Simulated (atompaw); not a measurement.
# Ir: PAW (atompaw) pseudisation with PBEsol, scalar-relativistic reference atom.

Input for atompaw 4.2.0.5:

```
Ir 77
GGA-PBESOL scalarrelativistic loggrid 2001 logderivrange -3 5 201
6 6 5 4 0 0
6 0 1.5
6 1 0
5 2 7
0 0 0
c
c
c
c
c
v
c
c
c
c
v
c
c
v
c
2
3.00 2.50 2.40 2.60
y
0.2
n
y
3.85
n
y
0.55
n
custom polynom2 7 10 vanderbiltortho besselshape
3 1 ultrasoft
3.00
3.00
3.00
3.00
1.80
3.00
PWSCFOUT
UPFDX 0.0125d0 UPFXMIN -7.d0 UPFZMESH 77.d0
END
```

Command:

```bash
atompaw < Ir.input > Ir.log
```

Resulting log (summary file):

```
Completed calculations for Ir (AE)

 Exchange-correlation type: GGA, Perdew-Burke-Ernzerhof modified (PBEsol)

 Radial integration grid is logarithmic
 r0 =   8.9017562E-05 h =   6.8543523E-03   n =      2001 rmax =   8.0000000E+01

 Scalar relativistic calculation

 AEatom converged in  36 iterations
   nz     =  77.00
   delta  =       2.223228805281E-14

 All Electron Orbital energies:
  n  l      occupancy      energy
  1  0      2.0000000E+00 -5.5943821E+03
  2  0      2.0000000E+00 -9.7890494E+02
  3  0      2.0000000E+00 -2.2916960E+02
  4  0      2.0000000E+00 -4.9096396E+01
  5  0      2.0000000E+00 -7.5012269E+00
  6  0      1.5000000E+00 -7.2772952E-01
  2  1      6.0000000E+00 -8.5046515E+02
  3  1      6.0000000E+00 -1.9162208E+02
  4  1      6.0000000E+00 -3.6782816E+01
  5  1      6.0000000E+00 -4.3186423E+00
  6  1      0.0000000E+00 -2.9660579E-01
  3  2      1.0000000E+01 -1.5030334E+02
  4  2      1.0000000E+01 -2.1670030E+01
  5  2      7.0000000E+00 -8.1904647E-01
  4  3      1.4000000E+01 -4.8693133E+00

 Total energy
   Total                    :   -35644.70843228362355

 ---
 Completed calculations for Ir (SC)

 Exchange-correlation type: GGA, Perdew-Burke-Ernzerhof modified (PBEsol)

 Radial integration grid is logarithmic
 r0 =   8.9017562E-05 h =   6.8543523E-03   n =      2001 rmax =   8.0000000E+01

 Scalar relativistic calculation

 SCatom converged in   4 iterations
   nz     =  77.00
   delta  =       1.842798967568E-17

 Valence Electron Orbital energies:
  n  l      occupancy      energy
   6  0      1.5000000E+00 -7.2772952E-01
   6  1      0.0000000E+00 -2.9660579E-01
   5  2      7.0000000E+00 -8.1904647E-01

 Total energy
   Total                    :   -35644.70843227958540
   Valence                  :     -710.46848311069868

 PAW parameters:
       lmax =            2
         rc =    3.0004531354478630
        irc =         1522
   rc_shape =    2.5106567558721977
    rc_vloc =    2.4094940126669186
    rc_core =    2.6160666656969407
   Vloc: Non norm-conserving form with l= 3;e=   1.0000E+00
   Projector type: improved polynomial pseudization + Vanderbilt ortho.
   Bessel compensation charge shape zeroed at   2.5107E+00

 Number of basis functions     6
 No.   n  nodes  l      Energy         Cp coeff         Occ
  1    6    5    0   -0.7277295E+00  0.3262693E+02  0.1500000E+01
  2  999    6    0    0.2000000E+00  0.2050017E+00  0.0000000E+00
  3    6    4    1   -0.2966058E+00  0.2613823E+01  0.0000000E+00
  4  999    5    1    0.3850000E+01  0.6736639E+00  0.0000000E+00
  5    5    2    2   -0.8190465E+00 -0.1627696E+01  0.7000000E+01
  6  999    3    2    0.5500000E+00  0.2364282E+01  0.0000000E+00

 Eigenvalues of overlap operator (in the basis of projectors):
    1        1.73001575E-02
    2        5.68896610E-01
    3        3.63048426E+00
    4        4.80887796E+01
    5        6.79754870E+01
    6        1.66457196E+02

 Orbital leakage outside PAW augmentation regions
   orb  is_core?  %out_of_sphere
   1 0    T           0.00
   2 0    T           0.00
   3 0    T          -0.00
   4 0    T          -0.00
   5 0    T           0.00
   6 0    F          35.82
   2 1    T           0.00
   3 1    T           0.00
   4 1    T           0.00
   5 1    T           0.07
   6 1    F          71.32
   3 2    T           0.00
   4 2    T           0.00
   5 2    F           5.84
   4 3    T           0.00

 Summary of PAW energies
   Total valence energy     :   -710.46848995965649
   Smooth energy            :     23.94087256589115
   One center               :   -734.40936252554764
   Smooth kinetic           :     22.15181459138456
   Vloc energy              :     -2.10092300136576
   Smooth exch-corr         :     -5.90126023038671
   One-center xc            :   -675.88162308144877
```

The run took about 24 s on one core of a shared server CPU.
